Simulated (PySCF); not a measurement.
## Electron correlation in Sg¹⁰¹⁺ (seaborgium, charge +101)

[He] 2s2 2p1, 2P determinant. Calculation: PySCF 2.14, in an even-tempered Gaussian basis (15 s from 100 bohr⁻², ratio 2.5; 9 p from 130 bohr⁻², ratio 2.5; 5 d from 480 bohr⁻², ratio 2.7; 4 f from 710 bohr⁻², ratio 2.7); no relativity, point nucleus. Frozen: nothing; 5 electrons correlated; the 10 highest virtual orbitals of each spin left out.

| level | correlation energy (mhartree) |
| --- | --- |
| CCSD | -847.07 |
| (T) | -1.40 |
| CCSD(T) | -848.47 |

Diagnostics: T1 = 0.00019, D1 = 0.0004, largest double amplitude 0.119.

Is a single reference adequate?

Mostly. T1 lies below 0.03, but a double amplitude of this size points to a near-degeneracy that CCSD handles and MP2 describes poorly.

At this charge a non-relativistic calculation is a model, useful for the Z dependence of the correlation energy.

Cost: the PySCF run behind this took 28 s of wall time on one thread of Arm Neoverse N1. The host was shared with other jobs, which can slow a run. Work shared with other runs, such as the integrals, isn't counted.
